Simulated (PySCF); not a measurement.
Isomers of C2H8BNO, mass 73.070 u with the commonest isotopes. Method used: PBE0-D3(BJ)/def2-SVP geometry optimisation, gas phase in PySCF. One conformer each, none proved a minimum here; rigid rotors.

Problem. Order these by out-of-plane moment Σ m c² = (Ia + Ib − Ic)/2, smallest first.
A. `[NH3+][B@H-]1CCO1`
B. `[CH3:1][NH:2][B:3]([CH3:4])[OH:5]` with C1–N2–B3–C4 0°, N2–B3–O5–H 180°
C. `[CH2:1]=[CH:2][O:3][BH2-:4][NH3+:5]` with C1–C2–O3–B4 -157°, C2–O3–B4–N5 87°
D. `[CH2:1]=[CH:2][B@@H-:3]([NH3+:4])[OH:5]` with C1–C2–B3–N4 -2°, C2–B3–O5–H -12°
E. `[BH2-:1]1[CH2:2][O:3][CH2:4][NH2+:5]1` with N5–B1–C2–O3 -7°, B1–C2–O3–C4 34°, C2–O3–C4–N5 -48°, O3–C4–N5–B1 40°

Solution. B (3.17 u·Å²), E (9.26 u·Å²), D (11.50 u·Å²), C (11.94 u·Å²), A (15.10 u·Å²).

Problem. Order these by rotational constant C, smallest first.
A. `[BH2-:1]1[CH2:2][O:3][CH2:4][NH2+:5]1` with N5–B1–C2–O3 -7°, B1–C2–O3–C4 34°, C2–O3–C4–N5 -48°, O3–C4–N5–B1 40°
B. `[CH2:1]=[CH:2][O:3][BH2-:4][NH3+:5]` with C1–C2–O3–B4 -157°, C2–O3–B4–N5 87°
C. `[CH2:1]=[CH:2][B@@H-:3]([NH3+:4])[OH:5]` with C1–C2–B3–N4 -2°, C2–B3–O5–H -12°
D. `[CH3:1][NH:2][B:3]([CH3:4])[OH:5]` with C1–N2–B3–C4 0°, N2–B3–O5–H 180°
E. `O1CC[B@@H-]1[NH3+]`

Solution. B (2453 MHz), D (2554 MHz), C (2725 MHz), E (3503 MHz), A (3884 MHz).

Problem. Order these by rotational constant A, largest first.
A. `[CH2:1]=[CH:2][O:3][BH2-:4][NH3+:5]` with C1–C2–O3–B4 -157°, C2–O3–B4–N5 87°
B. `[BH2-:1]1[CH2:2][O:3][CH2:4][NH2+:5]1` with N5–B1–C2–O3 -7°, B1–C2–O3–C4 34°, C2–O3–C4–N5 -48°, O3–C4–N5–B1 40°
C. `[NH3+][B@H-]1CCO1`
D. `[CH3:1][NH:2][B:3]([CH3:4])[OH:5]` with C1–N2–B3–C4 0°, N2–B3–O5–H 180°

Solution. A (12055 MHz), C (8919 MHz), D (7629 MHz), B (6959 MHz).

| SMILES | point group | Ia (u·Å²) | Ib (u·Å²) | Ic (u·Å²) | κ | μa (D) | μb (D) | μc (D) |
| --- | --- | --- | --- | --- | --- | --- | --- | --- |
| C=CO[BH2-][NH3+] | C1 | 41.92 | 187.98 | 206.02 | -0.95 | 3.67 | 4.51 | 0.38 |
| [BH2-]1COC[NH2+]1 | C1 | 72.63 | 76.01 | 130.13 | 0.80 | 2.56 | 3.64 | 0.02 |
| C=C[B@@H-]([NH3+])O | C1 | 72.55 | 135.93 | 185.49 | -0.53 | 0.32 | 4.01 | 2.00 |
| [NH3+][B@H-]1CCO1 | C1 | 56.67 | 117.80 | 144.28 | -0.71 | 4.44 | 1.31 | 2.64 |
| CNB(C)O | Cs | 66.24 | 138.00 | 197.90 | -0.56 | 0.25 | 0.67 | 0.01 |

Run times: 5 timed runs behind this (PBE0-D3(BJ)/def2-SVP geometry optimisation; inputs of 13 atoms) took 20 to 50 s of wall time each (median 32 s), on one thread of Arm Neoverse V1. The hosts were shared, so the times are rough.
